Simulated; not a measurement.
Question: Ac68+, 21 electrons, occupied as [Ar] 3d3. Method: non-relativistic Kohn-Sham, TPSS, spin-polarised, spherical densities, point nucleus; open shells are filled with parallel spins first (spin-orbit coupling, left out, can overturn this in heavy ions); meta-GGA in the generalised Kohn-Sham scheme; relativity is left out, which matters for an element this heavy; computed with a radial shooting solver on a logarithmic mesh with Libxc functionals. Some entries of the table are withheld. Estimate them.

orbital,occ.,eigenvalue (hartree),<r> (bohr),<r^2> (bohr^2)
1s up,1,-3637.637,0.01699,0.0003856
1s down,1,-3637.635,0.01699,0.0003856
2s up,1,-778.3575,0.07068,0.005844
2s down,1,-777.5464,0.07064,0.005837
2p up,3,(1),0.05964,0.004293
2p down,3,(2),0.05959,0.004286
3s up,1,(3),0.1679,0.03202
3s down,1,(4),0.1682,0.03211
3p up,3,-302.6123,0.1584,0.02889
3p down,3,-301.7789,0.1587,0.02899
3d up,3,-289.9129,0.1361,(5)
3d down,0,-288.7713,0.1364,(6)

Answer: 
(1) 2p up eigenvalue (hartree): -759.8042
(2) 2p down eigenvalue (hartree): -759.2077
(3) 3s up eigenvalue (hartree): -310.3509
(4) 3s down eigenvalue (hartree): -309.6325
(5) 3d up <r^2> (bohr^2): 0.02132
(6) 3d down <r^2> (bohr^2): 0.02141

Cost: the run behind this took 0.1 s of wall time on one thread (processor not recorded).
